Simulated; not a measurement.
Isolated molecules relaxed with PBE0-D4/def2-TZVP; ΔE leaves out vibrations. CBS: MP2 limit from def2 TZ/QZ plus the TZ coupled-cluster correction, frozen cores. DFT in def2-TZVPP. B3LYP here is the variant with VWN-RPA as its local correlation; programs differ in this. HSE06 is defined as in plane-wave codes. For As outer-core shells are correlated without core-valence functions, which leaves a few kJ/mol of doubt a bond. Scalar relativity is left out up to krypton. One conformer a species, not always the lowest.

`PO[AsH2]` + `CN1C[SiH2]1` → `PN1C[SiH2]1` + `CO[AsH2]`  (redistribution)

```json
{"level": "BLYP-D4", "ΔE (kJ/mol)": "5.2"}
{"level": "PBE0-D4", "ΔE (kJ/mol)": "4.3"}
{"level": "B3LYP", "ΔE (kJ/mol)": "6.9"}
{"level": "r2SCAN0", "ΔE (kJ/mol)": "4.6"}
{"level": "HSE06", "ΔE (kJ/mol)": "5.3"}
{"level": "CAM-B3LYP", "ΔE (kJ/mol)": "6.3"}
{"level": "MP2/def2-TZVPP", "ΔE (kJ/mol)": "5.4"}
{"level": "CCSD(T)/def2-TZVPP", "ΔE (kJ/mol)": "5.0"}
```

Task: What does CCSD(T)/CBS give? (Estimate.)

Result: Computed: +7.3 kJ/mol. The listed levels differ from it by -2.1, -3.0, -0.4, -2.7, -2.0, -1.0, -1.9, -2.3 kJ/mol.

Task: What do rigid-rotor, harmonic-oscillator terms from PBE0-D4/def2-TZVP frequencies (298.15 K, 1 bar) make of the CCSD(T)/CBS value? (Best estimate.)

Result: the program gave: ΔZPE = +1.5 kJ/mol, ΔH = +7.6 kJ/mol, ΔS = -19 J/(mol·K), ΔG = +13.4 kJ/mol. Modes under 50 cm⁻¹ make the entropy rough.

Largest T1 diagnostic among the species: 0.013.

At CCSD(T), def2-SVP lies −3.8 kJ/mol from the extrapolated value and def2-TZVPP −2.3 kJ/mol. Leaving LDA and LC-ωPBE aside and taking each functional with its dispersion term where it has one, the values, not all of them listed here, spread over 2.6 kJ/mol, from BHLYP-D4 to B2PLYP.

CCSD(T)/CBS has its own doubt, a few kJ/mol and more with outer-core shells, so smaller differences from it don't rank the levels.

Wall times of runs on species here (7 to 11 atoms): BLYP-D4/def2-TZVPP single point (4 runs), 1.7 to 3 s each; PBE0-D4/def2-TZVPP single point (4 runs), 2.4 to 4.3 s each; LC-wPBE/def2-TZVPP single point (3 runs), 2.2 to 4 s each; CCSD(T)/def2-SVP single point (4 runs), 2.7 to 4 s each; CCSD(T)/def2-TZVPP single point (4 runs), 51 s to 3.6 min each; PBE0-D4/def2-TZVP vibrational analysis (4 runs), 77 s to 3.1 min each. They ran on 2 threads of various Arm Neoverse and Intel Xeon processors (where recorded). Some hosts were shared, so the times are rough. The program was a development build.
